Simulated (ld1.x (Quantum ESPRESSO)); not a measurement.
# Plane-wave convergence, TM semilocal potential for Cl

- Element: Cl (Z = 17)
- Generator: ld1.x (Quantum ESPRESSO) 7.5
- Type: norm-conserving Troullier–Martins (semilocal form)
- Functional: LDA (PZ)
- Relativity: scalar-relativistic
- Frozen core: [Ne]
- Valence charge: 7
- Reference configuration: 3s2 3p5
- Partial waves: 3s (bound): rc 1.00 bohr; 3p (bound): rc 1.55 bohr; 3d channel at -0.1 Ry: rc 1.35 bohr
- Local potential: the d channel
- Core correction: a·sin(br)/r model core inside 0.65 bohr

The pseudo-atom Hamiltonian at the reference potential is diagonalised in spherical Bessel functions j_l(qr) that vanish at 20 bohr, with q² up to the cutoff. All-electron valence levels (Ry): 3s -1.5210, 3p -0.6398.

**Question.** How do the lowest levels (Ry) of each channel move with the cutoff, and are there ghosts?

**Answer.**

```csv
cutoff (Ry),s #1,s #2,p #1,p #2,d #1,Σ f·Δε (mRy)
8,-1.2992,-0.0125,-0.5776,0.0376,0.0757,754.6
15,-1.3983,-0.0165,-0.6372,0.0363,0.0756,258.3
21,-1.4337,-0.0180,-0.6379,0.0363,0.0756,184.3
35,-1.4411,-0.0184,-0.6395,0.0363,0.0755,161.5
45,-1.4643,-0.0195,-0.6398,0.0363,0.0755,113.6
60,-1.5011,-0.0214,-0.6398,0.0363,0.0755,39.9
90,-1.5152,-0.0222,-0.6398,0.0363,0.0754,11.5
110,-1.5159,-0.0222,-0.6398,0.0363,0.0754,10.1
160,-1.5201,-0.0224,-0.6398,0.0363,0.0754,1.6
200,-1.5203,-0.0224,-0.6398,0.0363,0.0754,1.3
300,-1.5208,-0.0225,-0.6398,0.0363,0.0754,0.3
400,-1.5209,-0.0225,-0.6398,0.0363,0.0754,0.0
```

Result: no extra level below or beside the all-electron valence levels (s, p, d tested); the semilocal form is local in each channel, so this says nothing of the separable form that plane-wave codes build from it; 10 mRy is reached at 120 Ry and 1 mRy at 230 Ry.

Cost: the run behind this took 2.4 s (wall time) on one thread (processor not recorded).
